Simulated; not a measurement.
The gradient vanishes at this geometry of GeF3Cl.

```xyz
5

Ge     0.0000     0.0691     0.0000
F      1.7275     0.1021     0.0000
F      0.0000     1.7867     0.0000
F     -1.7275     0.1021     0.0000
Cl     0.0000    -2.0600     0.0000
```
Charge 0, spin multiplicity 1.

Problem. Minimum or saddle, according to PBE0-D3(BJ)/def2-TZVP, restricted as run?

Solution. First-order saddle, 165i cm⁻¹. Vibrational wavenumbers (cm⁻¹): 165i, 244, 251, 329, 373, 413, 636, 742, 766. The lowest imaginary mode moves mainly F3, F2, F4. Stepping along it and relaxing lowers the energy by 46.1 kcal/mol: the bonds are kept, in a shape that is tetrahedral (that point against this one: Cl–Ge 2.09 against 2.13 Å; sorted bond angles differing by up to 70°), and the point group is then C3v (minimum). The finite-difference Hessian keeps the D3 coordination weights fixed.
